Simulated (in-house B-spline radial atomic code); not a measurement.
RPA and G0W0 for the tennessine ion Ts²⁺, [Rn] 5f14 6d10 7s2 7p3, highest spin, as one setting changes: the highest l of the empty states. Start: PBE. A dash marks a level of low quasi-particle weight. Computed with an all-electron radial atomic-structure program (B-spline basis): all electrons, scalar-relativistic (spin-free one-electron X2C), finite nucleus, each spin shell either full or empty, empty states to the listed l with an (l + 1/2)⁻⁴ tail; G0W0 by contour deformation at full frequency.

The configuration is carried over from the isoelectronic series.

Without the two-electron picture change, the correlation of inner shells comes somewhat too large for so heavy an element.

Spin-orbit coupling, left out, splits p levels strongly here.

```csv
highest l of the empty states,RPA summed (Eh),RPA extrapolated (Eh),G0W0 level (eV)
5,-9.4784,-11.521,7p up -27.181
6,?,?,?
7,?,?,?
8,-10.899,-11.474,7p up -27.182
9,-11.044,-11.433,7p up -27.178
10,-11.133,-11.405,7p up -27.176
11,-11.19,-11.383,7p up -27.174
```

Task: What belongs in the row for 7?

Result: RPA summed (Eh): -10.657; RPA extrapolated (Eh): -11.51; G0W0 level (eV): 7p up -27.187.

Task: What belongs in the row for 6?

Result: RPA summed (Eh): -10.24; RPA extrapolated (Eh): -11.548; G0W0 level (eV): 7p up -27.200.

Time and hardware: 7 timed runs behind this took 12 to 23 s of wall time each (median 18 s), on one thread (processor not recorded).
